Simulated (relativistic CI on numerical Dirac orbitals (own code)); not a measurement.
Computed by Dirac-Coulomb-Breit CI, KLI orbitals optimised for each configuration, QED by a radiative potential, unscaled Slater integrals (own radial code, finite nucleus).

The strongest absorption lines from the ground level of an ion, among the configurations computed and to levels below about 21800 eV (vacuum wavelength in nm, gf): 0.06810 (0.64), 0.07314 (1.3), 0.07317 (1.5), 0.07318 (0.65), 0.07590 (0.59), 0.08943 (1.6), 0.08975 (2.1), 0.08976 (2.7).

Problem. Which ion is it?
A. Ac LXXXIII
B. Ac LXXIX
C. Ac LXXXI
D. Pb LXXIV

Solution. C. Ac LXXXI has 9 electrons and the ground level 2s²2p⁵ ²P°3/2; the strongest line goes to 2s²2p⁴3d ²D5/2. The pattern of lines fixes the number of electrons, and along that sequence the line energies rise steadily with the charge (about as its square where n changes within one kind of shell, about linearly where n is kept but much faster in heavy ions where fine structure, which grows about as Z⁴, sets the gap, and irregularly where shells cross), which fixes Z. Configurations outside the model, such as inner-shell arrays, can give stronger lines. At this charge energies of transitions that change n are usually good to better than 1 %, and those within a shell (Δn = 0) to a few per cent.

LS names give the leading component of a level, which can be under half, so a name can repeat, a term be missing and a line seem to break the LS rules.

The run behind this needed 0.39 s on one thread (processor not recorded).
